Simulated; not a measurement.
All-electron atom: neutral platinum in [Xe] 4f14 5d9 6s1 (the NIST ground configuration). All-electron calculation, scalar-relativistic Kohn-Sham, B86b exchange with PBE correlation, spin-unpolarised, spherical densities, point nucleus. Program: a radial shooting solver on a logarithmic mesh with Libxc functionals.

Unscreened Slater integrals over Kohn-Sham orbitals (hartree).

integral       value
F0(6s,6s)    0.30920
F0(6s,5d)    0.36918
G2(6s,5d)   0.093757
F0(6s,5p)    0.39252
G1(6s,5p)   0.024862
F0(6s,4f)    0.41104
G3(6s,4f)  0.0091982
F0(5d,5d)    0.53859
F2(5d,5d)    0.27009
F4(5d,5d)    0.17589
F0(5d,5p)    0.63715
F2(5d,5p)    0.30184
G1(5d,5p)    0.35600
G3(5d,5p)    0.21881
F0(5d,4f)    0.71583
F2(5d,4f)    0.15555
F4(5d,4f)   0.070920
G1(5d,4f)   0.050052
G3(5d,4f)   0.046716
G5(5d,4f)   0.037257
F0(5p,5p)    0.81489
F2(5p,5p)    0.43844
F0(5p,4f)     1.0053
F2(5p,4f)    0.31174
G2(5p,4f)    0.12048
G4(5p,4f)    0.10130
F0(4f,4f)     1.7747
F2(4f,4f)    0.87779
F4(4f,4f)    0.55816
F6(4f,4f)    0.40375

Derived for the open shells (J is the average intra-shell exchange parameter used in DFT+U). 5d: Racah B = F2/49 - 5 F4/441 = 0.003518 hartree, C = 35 F4/441 = 0.01396 hartree, C/B = 3.97, F4/F2 = 0.651, J = (F2 + F4)/14 = 0.03186 hartree.

Time and hardware: the run behind this needed 0.24 s (wall time) on one thread (processor not recorded).
